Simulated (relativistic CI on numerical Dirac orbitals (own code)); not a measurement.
**Radial parameters of Md XLIV**

These numbers are calculated, not measured: Dirac-Coulomb-Breit CI, orbitals from a KLI potential per configuration, QED by a radiative potential, unscaled Slater integrals (own radial code, finite nucleus).

Slater integrals F^k, G^k are unscaled and averaged over j, outside the closed core [Ar] 3d10; ζ comes from projecting the Hamiltonian with its Breit term on Σ l·s of the shell.

- 4s2 4p6 4d10 4f12: F^2(4f,4f) = 374410, F^4(4f,4f) = 244420, F^6(4f,4f) = 178860, ζ(4f) = 48502 cm⁻¹; <r>(4f) = 0.2811, <r^2>(4f) = 0.09035 (bohr units).
- 4s2 4p6 4d9 4f13: ζ(4d) = 242480, F^2(4d,4f) = 336420, F^4(4d,4f) = 218410, G^1(4d,4f) = 348840, G^3(4d,4f) = 238780, G^5(4d,4f) = 174860, ζ(4f) = 48210 cm⁻¹; <r>(4d) = 0.2981, <r^2>(4d) = 0.1018, <r>(4f) = 0.2814, <r^2>(4f) = 0.09056 (bohr units).
- 4s2 4p6 4d10 4f11 5s: F^2(4f,4f) = 376840, F^4(4f,4f) = 246110, F^6(4f,4f) = 180130, ζ(4f) = 49208, G^3(4f,5s) = 53001 cm⁻¹; <r>(4f) = 0.2796, <r^2>(4f) = 0.08934, <r>(5s) = 0.4959, <r^2>(5s) = 0.2746 (bohr units).

Averages of the first 10 configurations, taken without configuration mixing, which lowers the lowest level and can move excited configurations by several eV; other configurations of the list can lie among them:

```csv
Configuration,Parity,States,Average energy above the lowest level (eV)
4s2 4p6 4d10 4f12,even,91,22.0
4s2 4p6 4d9 4f13,odd,140,471.0
4s2 4p6 4d10 4f11 5s,odd,728,348.8
4s2 4p6 4d8 4f14,even,45,923.5
4s2 4p6 4d10 4f10 5s2,even,1001,690.9
4s2 4p6 4d10 4f11 5p,even,2184,537.6
4s2 4p5 4d10 4f13,even,84,969.4
4s2 4p6 4d10 4f10 5s 5p,odd,12012,875.7
4s2 4p6 4d9 4f12 5s,even,1820,794.3
4s2 4p4 4d10 4f14,even,15,1917.7
```

Run time: the run behind this took 3.7 s on one thread (processor not recorded).
